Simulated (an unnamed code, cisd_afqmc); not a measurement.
Species: C5H7N, charge 0, singlet. C5H7N (1-methylpyrrole, SMILES Cn1cccc1).
B3LYP-D3(BJ)/def2-TZVP minimum from the unnamed code:
```
N
C 1 1.3713
C 1 1.3713 2 109.04
C 3 1.3753 1 108.27 2 0.46
C 2 1.3753 1 108.27 3 -0.46
H 2 1.0768 1 120.76 3 179.74
H 3 1.0768 1 120.76 2 -179.74
H 5 1.0771 2 125.84 6 0.85
H 4 1.0771 3 125.84 7 -0.85
C 1 1.4462 2 125.37 6 4.94
H 10 1.0892 1 109.61 2 -152.46
H 10 1.0892 11 108.42 1 -119.62
H 10 1.0929 11 108.79 12 -118.16
```

Total energies in cc-pVTZ, 32 correlated electrons, 6 frozen orbitals. Radicals and triplets start from unrestricted determinants; spin-orbit coupling is neglected. Correlated methods leave the cores frozen. No relativity. The Monte Carlo rows (phaseless AFQMC, CISD trial, step 0.005/hartree) carry one-sigma bars that omit the constraint's bias. Outlying blocks are dropped, and bars are widened where a walk drifts. Over all cases where full CI ran beside it in this data, AFQMC minus full CI had a median of +0.1 mEh and passed +0.4 mEh in a tenth of the cases.

```tsv
method	program	energy (Eh)	minus AFQMC/CISD (mEh)
HF	unnamed code	-247.92556	1103.0 ± 0.7
MP2	unnamed code	-248.94890	79.7 ± 0.7
CCSD	unnamed code	-248.97454	54.1 ± 0.7
CCSD(T)	unnamed code	-249.02647	2.1 ± 0.7
AFQMC/CISD	cisd_afqmc	-249.0286 ± 0.0007	0.0
```
